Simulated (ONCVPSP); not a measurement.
How hard is this calcium ONCV potential?

* Element: calcium
* Generator: ONCVPSP 4.0.1
* Type: optimised norm-conserving Vanderbilt (ONCV)
* Functional: PBE
* Relativity: scalar-relativistic
* Frozen core: [Ne] 3s2
* Valence charge: 8
* Reference configuration: 3p6 3d0.5 4s1.5
* Partial waves: 4s: rc 2.85 bohr, ncon 5, nbas 8, qcut 2.8 1/bohr, 1 projector; 3p: rc 1.35 bohr, ncon 4, nbas 8, qcut 5.1 1/bohr, 2 projectors, debl 2.3 Ha; 3d: rc 2.15 bohr, ncon 4, nbas 9, qcut 8.1 1/bohr, 3 projectors, debl 1.7 Ha
* Local potential: polynomial inside 1.25 bohr (lpopt 4, dvloc0 6 Ha)
* Core correction: none

For each optimised wave give the share of its norm inside rc, the residual kinetic energy above qcut (Ha) and the cutoffs (Ha) for errors of 10, 1, 0.1 and 0.01 mHa per electron.

```json
{"wave": "4s", "norm inside rc": "0.195", "residual KE": "5.7e-04", "10 mHa": "0.7", "1 mHa": "1.9", "0.1 mHa": "16.5", "0.01 mHa": "20.5"}
{"wave": "3p", "norm inside rc": "0.614", "residual KE": "1.4e-03", "10 mHa": "10.4", "1 mHa": "13.6", "0.1 mHa": "25.5", "0.01 mHa": "53.1"}
{"wave": "p projector 2", "norm inside rc": "0.065", "residual KE": "1.1e-03", "10 mHa": "9.7", "1 mHa": "13.2", "0.1 mHa": "22.6", "0.01 mHa": "48.7"}
{"wave": "3d", "norm inside rc": "0.459", "residual KE": "8.8e-06", "10 mHa": "15.4", "1 mHa": "20.0", "0.1 mHa": "23.9", "0.01 mHa": "30.7"}
{"wave": "d projector 2", "norm inside rc": "0.193", "residual KE": "9.9e-07", "10 mHa": "19.2", "1 mHa": "23.9", "0.1 mHa": "27.4", "0.01 mHa": "30.1"}
{"wave": "d projector 3", "norm inside rc": "0.189", "residual KE": "1.6e-05", "10 mHa": "22.3", "1 mHa": "26.9", "0.1 mHa": "30.3", "0.01 mHa": "35.5"}
```

The occupied waves need 20 Ha and 26 Ha for 1 and 0.1 mHa. 2 of 4 tests not solved or not reliable.

The ONCVPSP run behind this took 5.3 s on one thread (processor not recorded).
